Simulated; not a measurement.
Values are calculated unless marked as measured or tabulated.
Species: Au3+. Configuration: [Xe] 4f14 5d8.

Level of theory: Dirac Kohn-Sham, PBE, spin-unpolarised, spherical densities, finite nucleus; open shells fill j = l - 1/2 first; Fermi nuclear charge, rms radius 5.4371 fm (a radial shooting solver on a logarithmic mesh with Libxc functionals).

Energy parts (hartree):
total: -19041.4788
kinetic: 21860.7173
electron-nucleus: -47848.9425
Hartree: 7311.0173
exchange-correlation: -364.2710

Orbitals (lengths in bohr, moments of r in powers of bohr; <r^-3> diverges for s and p1/2):
orbital,occ.,eigenvalue (hartree),<r^2>,<r^-3>,<r^4>,small-component weight
1s1/2,2,-2963.686,0.0003934,-,4.252e-07,9.00e-02
2s1/2,2,-523.6274,0.005940,-,0.00006192,2.06e-02
2p1/2,2,-502.3364,0.004202,-,0.00003677,2.07e-02
2p3/2,4,-434.8842,0.005390,20510,0.00005698,1.84e-02
3s1/2,2,-124.5988,0.03857,-,0.002252,6.88e-03
3p1/2,2,-114.9896,0.03516,-,0.001963,6.83e-03
3p3/2,4,-100.1050,0.04158,4768,0.002710,6.17e-03
3d3/2,4,-84.09461,0.03190,832.6,0.001799,6.05e-03
3d5/2,6,-80.89523,0.03364,690.6,0.001982,5.87e-03
4s1/2,2,-28.08669,0.1871,-,0.05064,2.33e-03
4p1/2,2,-23.98116,0.1909,-,0.05406,2.24e-03
4p3/2,4,-20.41177,0.2235,1147,0.07400,1.98e-03
4d3/2,4,-13.68123,0.2362,179.5,0.08864,1.78e-03
4d5/2,6,-13.01637,0.2478,145.5,0.09751,1.71e-03
4f5/2,6,-4.38618,0.2968,30.29,0.1806,1.34e-03
4f7/2,8,-4.24602,0.3053,28.77,0.1914,1.31e-03
5s1/2,2,-5.29419,0.9600,-,1.335,5.88e-04
5p1/2,2,-3.95677,1.123,-,1.882,5.06e-04
5p3/2,4,-3.34158,1.344,194.4,2.707,4.29e-04
5d3/2,4,-1.52876,2.303,18.80,8.899,2.57e-04
5d5/2,4,-1.46098,2.452,14.87,10.10,2.42e-04

The highest occupied level is 5d5/2 at -39.755 eV. Summed over all electrons, <r^2> = 37.55 bohr^2, which gives a Langevin (diamagnetic) susceptibility term of -29.7 x 10^-6 cm^3/mol. The electron density at the nucleus is 2.143e+06 e/bohr^3. For comparison, the ionisation energy in NIST's Atomic Spectra Database is 45 eV (theoretical). In exact Kohn-Sham theory the highest level is minus the ionisation energy, but local and semilocal functionals leave it too shallow, through self-interaction and a potential that decays too fast; potentials with the right tail come closer. The density falls to 0.001 e/bohr^3 at r = 3.29 bohr.

Beside tabulated values, note that spin-unpolarised runs miss the spin-polarisation part of the exchange energy of open shells.

The run behind this took 0.21 s of wall time on one thread of Arm Neoverse N1. The host was shared, so the time is rough.
